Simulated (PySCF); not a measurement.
Bonds: Hf1-C2, Hf1-C3, Hf1-C4, Hf1-O5, O5-Si6. C2 carries H7, H8, H9; C3 carries H10, H11, H12; C4 carries H13, H14, H15; Si6 carries H16, H17, H18.

Geometry: PBE0-D3(BJ)/def2-SVP; GIAO absolute shieldings from PySCF, gas phase, scalar relativity only through the core potential, averaged over equivalent atoms.

At wB97X-D/pcSseg-1 (def2-TZVP on Hf) (192 basis functions, 40 s wall time on 1 thread of an Arm Neoverse V1, shared host):
| atoms | σ (ppm) |
| --- | --- |
| C2/C3/C4 | 155.9 |
| O5 | 120.5 |
| Si6 | 392.6 |
| H16/H17/H18 | 26.28 |
| H7/H8/H9/H10/H11/H12/H13/H14/H15 | 30.94 |

What do these become at PBE0/pcSseg-1 (def2-TZVP on Hf)?

Answers


| atoms | σ at PBE0/pcSseg-1 (def2-TZVP on Hf) | change |
| --- | --- | --- |
| C2/C3/C4 | 154.3 | -1.6 |
| O5 | 111.5 | -9.0 |
| Si6 | 390.8 | -1.8 |
| H16/H17/H18 | 26.05 | -0.23 |
| H7/H8/H9/H10/H11/H12/H13/H14/H15 | 30.78 | -0.16 |

The largest change is at O5 (oxygen bonded to Hf, Si). Cost: 192 basis functions, 44 s wall time on 1 thread of an Arm Neoverse V1, shared host.

Hf is described by an effective core potential, so it has no shielding of its own here; spin–orbit effects on the atoms bonded to it, which can be large, are absent, and the values of these neighbours are rough.
